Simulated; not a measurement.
Kinetic energies: the exact non-interacting value of the Kohn-Sham orbitals and orbital-free approximations, as 100 (|E| - |E exact|)/|E exact|, negative where the magnitude is too small. Species: Og [Rn] 5f14 6d10 7s2 7p6; No [Rn] 5f14 7s2; Mg9+ [He] 2s1; Tl3+ [Xe] 4f14 5d10. Calculated with a radial shooting solver on a logarithmic mesh with Libxc functionals: non-relativistic Kohn-Sham, r2SCAN, spin-polarised, spherical densities, point nucleus; meta-GGA in the generalised Kohn-Sham scheme. Every spin shell is full or empty, so the densities are truly spherical. Functionals are evaluated on that one density, not self-consistently.

functional            Og       No     Mg9+     Tl3+
exact (hartree)  46323.2  32789.1  150.066  18960.0
Thomas-Fermi       -4.07    -4.25    -9.88    -4.59
von Weizsacker    -68.93   -67.38    -6.70   -64.73
TF + vW           +26.99   +28.37   +83.42   +30.68
TF + vW/9          -0.62    -0.63    +0.49    -0.67
TF + vW/5          +2.14    +2.27    +8.78    +2.46
LC94               +0.03    +0.05    +0.29    +0.03
APBEK              +0.04    +0.06    +0.24    +0.05
revAPBEK           +0.15    +0.18    +1.05    +0.19
Perdew 92          -0.62    -0.62    +0.51    -0.66
Thakkar            -0.89    -0.83    +0.48    -0.77
Pearson            -0.74    -0.75    -3.98    -0.83
LKT               +13.76   +14.54   +55.10   +15.86
DePristo-Kress     -0.21    -0.19    -0.08    -0.19
Ernzerhof          -0.45    -0.44    +3.30    -0.46

Timing: 4 timed runs behind this took 0.08 to 0.38 s of wall time each, on one thread (processor not recorded).
